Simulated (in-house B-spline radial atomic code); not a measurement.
Radial electron density of Pu LXXXVI (Pu85+), [He] 2s2 2p5. Method: scalar-relativistic (X2C) LC-wPBE, spin-polarised, spherical fractional occupations, Fermi nucleus of rms radius 5.8948 fm. Calculated with a B-spline radial code for spherical atoms.

Caution: exact exchange at fractional occupations of open shells leaves self-interaction of up to several eV.

One-electron X2C: radii and densities carry no picture-change correction, so inner-shell <1/r> comes out high (for 1s by about 2 % at Z = 33, 5 % at 54, 10 % at 75, 30 % at 118) and <r> low.

Columns: r (bohr), 4πr²n(r) (electrons per bohr), bar.

```
0.000213    6.951 ##
0.000246    8.319 ###
0.000284    9.912 ###
0.000328    11.78 ####
0.000379    13.95 ####
0.000438    16.49 #####
0.000506    19.43 ######
0.000584    22.81 #######
0.000675    26.74 ########
0.000779    31.21 ##########
  0.0009    36.34 ###########
 0.00104    42.16 #############
  0.0012    48.65 ###############
 0.00139    56.08 #################
  0.0016    63.91 ####################
 0.00185     72.7 #######################
 0.00214    82.12 ##########################
 0.00247    91.84 #############################
 0.00285    101.7 ################################
  0.0033    111.7 ###################################
 0.00381    120.9 ######################################
  0.0044    129.1 ########################################
 0.00508    135.5 ##########################################
 0.00587    139.7 ############################################
 0.00678    141.1 ############################################
 0.00784    139.3 ###########################################
 0.00905    134.3 ##########################################
  0.0105    126.3 #######################################
  0.0121      117 ####################################
   0.014    107.3 #################################
  0.0161    99.81 ###############################
  0.0186    95.77 ##############################
  0.0215    96.91 ##############################
  0.0248    103.3 ################################
  0.0287    113.7 ###################################
  0.0332    124.5 #######################################
  0.0383    131.1 #########################################
  0.0442    129.8 ########################################
  0.0511    118.2 #####################################
   0.059    97.43 ##############################
  0.0682    71.35 ######################
  0.0788    45.73 ##############
   0.091     25.2 ########
   0.105    11.72 ####
   0.121     4.52 #
    0.14    1.345 
   0.162    0.305 
   0.187  0.05235
```

On this grid the curve has 2 maxima, near 0.00678, 0.0383 bohr.

The 2s up radial function P(r) = rR(r), positive near the nucleus:

```
r (bohr)        P
0.000213    0.733
0.000284   0.8747
0.000379    1.037
0.000506    1.222
0.000675     1.43
  0.0009    1.662
  0.0012    1.914
  0.0016    2.179
 0.00214    2.443
 0.00285    2.674
 0.00381    2.835
 0.00508    2.862
 0.00678    2.677
 0.00905    2.186
  0.0121    1.304
  0.0161  0.03761
  0.0215   -1.539
  0.0287   -3.105
  0.0383   -4.188
  0.0511   -4.333
  0.0682   -3.451
   0.091   -2.026
   0.121  -0.8215
   0.162  -0.1971
```

Cost: the run behind this took 0.16 s of wall time on one thread (processor not recorded).
